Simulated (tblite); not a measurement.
Computed values, GFN2-xTB/tblite, gas phase, harmonic and unscaled. Against measured fundamentals such values can be off by several per cent, at times by over 20. Modes of hydrogen on phosphorus and silicon can be 10 to 20 % off. One conformer each. Thermal functions are those of the rigid rotor and harmonic oscillator, without mixing of conformers.

Problem. Order these by their ideal-gas entropy at 500 K and 1 bar, highest first (cal/(mol K)).
A. `CCPC(C)C`
B. `FC1=C[C@@H](F)C=CC1`
C. `CCC1=C[P@@H]1=S`
D. `CCCN(C)[SiH]([SiH3])[SiH3]`
E. `CCCOP1(=O)OCCO1`

Solution. D (158.1), E (133.2), A (114.9), C (106.0), B (102.6).

```json
{"SMILES": "CCCN(C)[SiH]([SiH3])[SiH3]", "atoms": "25", "mass (u)": "163.07", "symmetry number": "1", "modes under 300 cm⁻¹": "12", "ZPE (kcal/mol)": "121.3", "S translation (cal/(mol K))": "43.8", "S rotation": "32.3", "S vibration": "82.0", "S": "158.1", "Cp": "77.5"}
{"SMILES": "CCCOP1(=O)OCCO1", "atoms": "21", "mass (u)": "166.04", "symmetry number": "1", "modes under 300 cm⁻¹": "9", "ZPE (kcal/mol)": "104.5", "S translation (cal/(mol K))": "43.8", "S rotation": "31.5", "S vibration": "57.9", "S": "133.2", "Cp": "62.6"}
{"SMILES": "CCPC(C)C", "atoms": "19", "mass (u)": "104.08", "symmetry number": "1", "modes under 300 cm⁻¹": "8", "ZPE (kcal/mol)": "104.6", "S translation (cal/(mol K))": "42.4", "S rotation": "29.4", "S vibration": "43.1", "S": "114.9", "Cp": "51.6"}
{"SMILES": "CCC1=C[P@@H]1=S", "atoms": "13", "mass (u)": "118.00", "symmetry number": "1", "modes under 300 cm⁻¹": "5", "ZPE (kcal/mol)": "60.1", "S translation (cal/(mol K))": "42.8", "S rotation": "29.7", "S vibration": "33.5", "S": "106.0", "Cp": "40.5"}
{"SMILES": "FC1=C[C@@H](F)C=CC1", "atoms": "14", "mass (u)": "116.04", "symmetry number": "1", "modes under 300 cm⁻¹": "3", "ZPE (kcal/mol)": "64.6", "S translation (cal/(mol K))": "42.8", "S rotation": "29.8", "S vibration": "30.1", "S": "102.6", "Cp": "43.1"}
```

Entropies and Cp are for 500 K and 1 bar.

Timing: 3 of the runs behind this (GFN2-xTB harmonic vibrations; inputs of 13 to 25 atoms) needed 0.35 to 2.6 s of wall time each, on one thread of various Arm Neoverse and Intel Xeon processors. The hosts were shared, so the times are rough.
